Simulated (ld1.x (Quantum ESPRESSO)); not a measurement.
Pseudopotential generation for Mn: TM, PBE, scalar-relativistic.

ld1.x (Quantum ESPRESSO) 7.5 was run on this input:

```
&input
   title='Mn', zed=25., rel=1, dft='PBE', iswitch=3,
   config='[Ar] 3d5 4s2 4p0 4f-2',
   nld=4, rlderiv=3.50, eminld=-2.0, emaxld=5.0, deld=0.02
 /
 &inputp
   pseudotype=2, tm=.true., lloc=0,
   nlcc=.true., rcore=1.30,
   file_pseudopw='Mn.UPF', file_wfcaegen='ae.wfc', file_wfcncgen='nc.wfc', file_beta='beta', file_chi='chi'
 /
4
4P  2  1   0.00   0.00  3.20  3.20  0.0
3D  3  2   5.00   0.00  1.90  1.90  0.0
4F  4  3  -2.00   0.40  2.80  2.80  0.0
4S  1  0   2.00   0.00  2.75  2.75  0.0
 &test
   configts(1)='3d5 4s2 4p0'
 /
```

Command:

```bash
ld1.x < Mn.in > Mn.out
```

Output (shortened: banner, matrices, multipoles, cross overlaps and the repeated all-electron block are left out):

```
Program LD1 v.7.5
     --------------------------- All-electron run ----------------------------

     Mn
     scalar relativistic calculation

     atomic number is 25.00
     dft =PBE   lsd =0 sic =0 latt =0  beta=0.20 tr2=1.0E-14
     Exchange-correlation= PBE
                           (   1   4   3   4   0   0   0)
     mesh =1187 r(mesh) = 100.09544 a.u. xmin = -7.00 dx = 0.01250
     1 Ry =  13.60569312 eV, c = 137.03599908

     n l     nl                  e(Ry)          e(Ha)          e(eV)
     1 0     1S 1( 2.00)      -472.5632      -236.2816     -6429.5493
     2 0     2S 1( 2.00)       -54.6792       -27.3396      -743.9485
     2 1     2P 1( 6.00)       -46.3180       -23.1590      -630.1890
     3 0     3S 1( 2.00)        -6.3120        -3.1560       -85.8792
     3 1     3P 1( 6.00)        -4.0125        -2.0063       -54.5931
     3 2     3D 1( 5.00)        -0.4977        -0.2488        -6.7709
     4 0     4S 1( 2.00)        -0.3753        -0.1877        -5.1069
     4 1     4P 1( 0.00)        -0.1007        -0.0504        -1.3704

     final scf error:  4.0E-15 reached in  30 iterations

     Etot =   -2316.594182 Ry,   -1158.297091 Ha,  -31518.869530 eV

     Ekin =    2342.158424 Ry,    1171.079212 Ha,   31866.688766 eV
     Encl =   -5530.002709 Ry,   -2765.001355 Ha,  -75239.519833 eV
     Eh   =     975.096519 Ry,     487.548260 Ha,   13266.864008 eV
     Exc  =    -103.846416 Ry,     -51.923208 Ha,   -1412.902472 eV

     normalization and overlap integrals

     s(1S/1S) =  1.000000  <r> =   0.0609  <r2> =    0.0050  r(max) =   0.0400
     s(2S/2S) =  1.000000  <r> =   0.2794  <r2> =    0.0922  r(max) =   0.2331
     s(2P/2P) =  1.000000  <r> =   0.2471  <r2> =    0.0751  r(max) =   0.1885
     s(3S/3S) =  1.000000  <r> =   0.8515  <r2> =    0.8370  r(max) =   0.7361
     s(3P/3P) =  1.000000  <r> =   0.9042  <r2> =    0.9647  r(max) =   0.7547
     s(3D/3D) =  1.000000  <r> =   1.2233  <r2> =    2.0288  r(max) =   0.7642
     s(4S/4S) =  1.000000  <r> =   3.0940  <r2> =   11.1372  r(max) =   2.5058
     s(4P/4P) =  1.000000  <r> =   4.5354  <r2> =   24.7127  r(max) =   3.4251

     ------------------------ End of All-electron run ------------------------

     --------------------- Generating NC pseudopotential ---------------------

      Generating local pot.: lloc=0, matching radius rcloc =   2.7500

      Computing core charge for nlcc:

       r > 1.31 : true rho core
       r < 1.31 : rho core = a sin(br)/r    a=   5.39  b=   2.02

      Integrated core pseudo-charge :   4.67

      Wfc   4P  rcut= 3.178  Using Troullier-Martins method

      Wfc   3D  rcut= 1.880  Using Troullier-Martins method

      Wfc   4F  rcut= 2.804  Using Troullier-Martins method

     ------------------- End of pseudopotential generation -------------------

     Computing logarithmic derivative in   3.48997
     Computing logarithmic derivative in   3.48997
     Computing the partial wave expansion
       no projector for channel:   0
     R is outside the sphere for l=    1 j= 0.00
     R is outside the sphere for l=    2 j= 0.00
     R is outside the sphere for l=    3 j= 0.00

     ---------------------- Testing the pseudopotential ----------------------

     Mn
     scalar relativistic calculation

     atomic number is 25.00   valence charge is  7.00
     dft =PBE   lsd =0 sic =0 latt =0  beta=0.20 tr2=1.0E-14
     mesh =1187 r(mesh) = 100.09544 xmin = -7.00 dx = 0.01250

     n l     nl             e AE (Ry)        e PS (Ry)    De AE-PS (Ry)
     3 2     3D   1( 5.00)       -0.49765       -0.49766        0.00000
     1 0     4S   1( 2.00)       -0.37535       -0.37535        0.00000
     2 1     4P   1( 0.00)       -0.10072       -0.10072        0.00000

     eps = 2.1E-15  iter =  4

     Etot =   -2316.594182 Ry,   -1158.297091 Ha,  -31518.869530 eV
     Etotps =   -34.446143 Ry,     -17.223071 Ha,    -468.663645 eV

     Ekin =      44.418487 Ry,      22.209243 Ha,     604.344302 eV
     Encl =     -42.890047 Ry,     -21.445024 Ha,    -583.548820 eV
     Ehrt =      26.699051 Ry,      13.349525 Ha,     363.259090 eV
     Ecxc =     -13.813427 Ry,      -6.906714 Ha,    -187.941249 eV
     (Ecc =      -5.466451 Ry,      -2.733225 Ha,     -74.374853 eV)
     Epseu=     -48.860206 Ry,     -24.430103 Ha,    -664.776969 eV

     ---------------------- End of pseudopotential test ----------------------
```

Generation and configuration tests took about 1.4 s on one core of a shared server CPU.
